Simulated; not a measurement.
Reaction (ligand exchange at a B–C bond): `C=C(I)BC` + `NC[SiH3]` → `CBNC[SiH3]` + `C=CI`

Calculated with an electronic-structure code (gas phase, PBE0-D4/def2-TZVP geometries, no zero-point term in ΔE). CCSD(T)/CBS is the MP2 limit (def2-TZVPP, def2-QZVPP) plus CCSD(T) − MP2 in def2-TZVPP, frozen cores. Elements past krypton have def2 core potentials. For I outer-core shells are correlated without core-valence functions, which leaves a few kJ/mol of doubt a bond. Each species was taken in one conformer, which may not be the lowest.

```csv
level,ΔE (kcal/mol)
MP2/def2-TZVPP,-27.0
CCSD/def2-TZVPP,-27.8
```

Problem. What does CCSD(T)/CBS give? (An estimate is asked.)

Solution. The calculation gave: -26.9 kcal/mol. The listed levels differ from it by -0.1, -0.9 kcal/mol.

Largest T1 diagnostic among the species: 0.012.

The D4 term adds +1.1 kcal/mol with B3LYP and +0.5 kcal/mol with PBE0; it sums over pairs of atoms, weighted by their polarisabilities, and B3LYP, whose exchange is more repulsive, gets the larger term.

B3LYP here is the variant with VWN-RPA as its local correlation; programs differ in this.

CCSD(T)/CBS has its own doubt, a few kJ/mol and more with outer-core shells, so smaller differences from it don't rank the levels.

Wall times of runs on species here (6 to 15 atoms): PBE0-D4/def2-TZVPP single point (4 runs), 1.2 to 2.7 s each; CCSD(T)/def2-TZVPP single point (4 runs), 23 s to 3.5 min each. They ran on 2 to 4 threads of various Arm Neoverse and Intel Xeon processors. The hosts were shared, so the times are rough. The program was a development build.
